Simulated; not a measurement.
PBE-D3(BJ) against CCSD(T) for [BH3]+, multiplicity 2. Each level is taken at its own relaxed geometries (where no basis is named, def2-TZVP; correlated levels with the program's default frozen cores; DFT functionals carry a dispersion term only where D3 is named; B3LYP without a tag has the VWN-RPA local term).

The structure compared is the lowest at CCSD(T) among those that both levels reach and that pass the checks made (modes over 15 cm⁻¹, clear bonding, no singlet with degenerate open orbitals and, where defined, T1 under 0.022 for singlets or 0.03 for open shells and <S²> within 0.1 of the pure value). Its geometry at CCSD(T):

```xyz
4

B      0.0885    -0.1098     0.1821
H     -0.9685     0.1153    -0.4932
H      0.5395    -0.6694     1.1097
H      0.3404     0.6639    -0.7986
```
Charge +1, spin multiplicity 2.

| quantity | BLYP/6-31G* | B3LYP/6-31G* | HF | PBE-D3(BJ) | PBE0-D3(BJ) | CCSD(T) |
|---|---|---|---|---|---|---|
| shortest B–H bond (Å) | 1.180 | 1.173 | 1.164 | ___ | 1.174 | 1.173 |
| longest B–H bond (Å) | 1.286 | 1.276 | 1.270 | ___ | 1.276 | 1.274 |
| highest mode (cm⁻¹) | 2847 | 2907 | 2969 | ___ | 2865 | 2876 |
| harmonic zero-point energy (kcal/mol) | 13.06 | 13.46 | 13.60 | ___ | 13.42 | 13.50 |

Estimate the withheld PBE-D3(BJ) values from the levels shown.


- shortest B–H bond (Å), PBE-D3(BJ): 1.181
- longest B–H bond (Å), PBE-D3(BJ): 1.285
- highest mode (cm⁻¹), PBE-D3(BJ): 2806
- harmonic zero-point energy (kcal/mol), PBE-D3(BJ): 13.04

PBE-D3(BJ) − CCSD(T): shortest B–H bond (Å) +0.007; longest B–H bond (Å) +0.010; highest mode (cm⁻¹) -70; harmonic zero-point energy (kcal/mol) -0.46.

The ab initio and DFT runs are unrestricted. Only some starts were tried; other isomers or loose complexes may lie lower. Modes are matched by rank, not by symmetry. 

CCSD(T) is a level with limits of its own, so these are differences from it and not errors. Differences are taken before rounding.
Like structures have the same bonds, angles within 12° and torsions within 30°; open shells and d-metal species must also agree within 0.045 Å and 12 % in the top mode, and such a diatomic may not be both longer by over 0.015 Å and stiffer by over 3 % at one level, to screen out the grossest mismatches of electronic state.
Bonds are judged by distance (1.2 times the sum of covalent radii, 1.32 for bridging hydrogen, 1.5 where pieces are held stiffly; atoms across a flat four-ring of two O, N, S or halogen bridges, and doubly bridged s-block atoms, are not joined).
